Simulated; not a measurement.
Results of a calculation; reference values are marked as such.
The fluorine ion F4+, 5 electrons, occupied as [He] 2s2 2p1 (the NIST ground configuration).

Code: a radial shooting solver on a logarithmic mesh with Libxc functionals. Model: non-relativistic Kohn-Sham, r2SCAN, spin-polarised, spherical densities, point nucleus; open shells are filled with parallel spins first; meta-GGA in the generalised Kohn-Sham scheme.

Energy parts (eV):
part                     energy
total                 -2508.714
kinetic                2505.302
electron-nucleus      -5485.641
Hartree                 679.909
exchange-correlation   -208.284

Orbitals (lengths in bohr, moments of r in powers of bohr; <r^-3> diverges for s and p1/2; r(max) is where P^2 peaks):
| orbital | occ. | eigenvalue (eV) | r(max) | <r> | <r^-3> | <r^2> |
|---|---|---|---|---|---|---|
| 1s up | 1 | -783.5480 | 0.1146 | 0.1759 | - | 0.04170 |
| 1s down | 1 | -781.7387 | 0.1145 | 0.1753 | - | 0.04140 |
| 2s up | 1 | -119.7149 | 0.6970 | 0.8347 | - | 0.8188 |
| 2s down | 1 | -115.1649 | 0.7048 | 0.8472 | - | 0.8440 |
| 2p up | 1 | -100.9599 | 0.5989 | 0.7708 | 13.64 | 0.7254 |
| 2p down | 0 | -96.0239 | 0.6127 | 0.7880 | 13.12 | 0.7594 |

The highest occupied level is 2p up at -100.96 eV. The spin density at the nucleus is 0.0386 e/bohr^3 (1s -0.8105, 2s 0.8491), a Fermi contact field of 2.02 T. Summed over all electrons, <r^2> = 2.471 bohr^2, which gives a Langevin (diamagnetic) susceptibility term of -1.96 x 10^-6 cm^3/mol. The density falls to 0.001 e/bohr^3 at r = 2.07 bohr. The electron density at the nucleus is 460.8 e/bohr^3.

The calculation behind this took 0.11 s of wall time on one thread (processor not recorded).
